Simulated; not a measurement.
`NC[SiH2]N` + `FC1[SiH2]C1=S` → `NC[SiH](N)F` + `S=C1C[SiH2]1`  (redistribution)

Computed with an electronic-structure code on PBE0-D4/def2-TZVP structures; ΔE is electronic, products minus reactants. CCSD(T)/CBS is the MP2 limit (def2-TZVPP, def2-QZVPP) plus CCSD(T) − MP2 in def2-TZVPP, frozen cores. DFT in def2-TZVPP. One conformer a species, not always the lowest.

`NC[SiH2]N`:

Z-matrix (Å, degrees):
```
C
Si 1 1.879
N 1 1.465 2 108.4
H 1 1.101 2 111.2 3 -127.1
H 1 1.095 2 106.9 3 116.8
N 2 1.717 1 106.2 3 -58.5
H 2 1.500 1 107.4 3 65.2
H 2 1.489 1 112.0 3 -177.9
H 3 1.012 1 111.3 2 174.2
H 3 1.013 1 110.5 2 -67.3
H 6 1.007 2 121.3 1 -179.0
H 6 1.010 2 115.6 1 41.2
```

`FC1[SiH2]C1=S`:

Cartesian coordinates in Å:
```
F -0.644 0.260 1.994
C -0.261 -0.308 0.832
Si 0.907 0.171 -0.620
C -0.930 -0.050 -0.426
S -2.313 0.626 -0.884
H 0.007 -1.365 0.967
H 1.338 1.550 -0.929
H 1.896 -0.884 -0.934
```

`NC[SiH](N)F`:

Cartesian coordinates in Å:
```
N 1.378 0.626 -0.659
C -0.073 0.797 -0.769
Si -0.907 -0.594 0.160
N -0.254 -0.616 1.722
F -0.615 -1.939 -0.683
H 1.675 -0.204 -1.158
H 1.870 1.408 -1.071
H -0.355 1.728 -0.267
H -0.451 0.867 -1.800
H -2.385 -0.498 0.228
H 0.718 -0.374 1.835
H -0.599 -1.201 2.463
```

`S=C1C[SiH2]1`:

```xyz
8

S    -0.564   -2.521    0.248
C    -0.259   -0.954    0.217
C     0.916   -0.078   -0.063
Si   -0.737    0.808   -0.067
H     1.489    0.186    0.831
H     1.561   -0.336   -0.900
H    -0.976    1.737    1.058
H    -1.430    1.159   -1.324
```

```csv
level,ΔE (kJ/mol)
ωB97M-V,-268.2
B2PLYP,-267.7
CCSD/def2-TZVPP,-275.1
HF/def2-QZVPP,-284.1
```

(1) What does CCSD(T)/CBS give? (Best estimate.)

Largest T1 diagnostic among the species: 0.017.

Results:

(1) Computed: -275.0 kJ/mol. The listed levels differ from it by 6.8, 7.3, -0.1, -9.1 kJ/mol.

From PBE to PBE0 (25 % exact exchange), in def2-TZVPP and without D4, ΔE moves by −13.7 kJ/mol. In def2-TZVPP, CCSD(T) changes the Hartree–Fock value by +11.9 kJ/mol (the triples alone add +4.6 kJ/mol) and MP2 changes it by +3.6 kJ/mol.

CCSD(T)/CBS has its own doubt, a few kJ/mol and more with outer-core shells, so smaller differences from it don't rank the levels.

Wall-clock times of runs on species here (8 to 12 atoms): PBE0-D4/def2-TZVPP single point (4 runs), 1.9 to 13 s each; B97M-V/def2-TZVPP single point (3 runs), 7.5 to 25 s each; wB97M-V/def2-TZVPP single point (4 runs), 8 to 44 s each; PBE0-D4/def2-TZVP relaxation (4 runs), 22 s to 5.1 min each; CCSD(T)/def2-TZVPP single point (4 runs), 54 s to 5.1 min each; PBE0-D4/def2-TZVP vibrational analysis (3 runs), 1.7 to 8.4 min each. They ran on 2 to 4 threads of various AMD EPYC, Arm Neoverse and Intel Xeon processors. The hosts were shared with other jobs. The program was a development build.
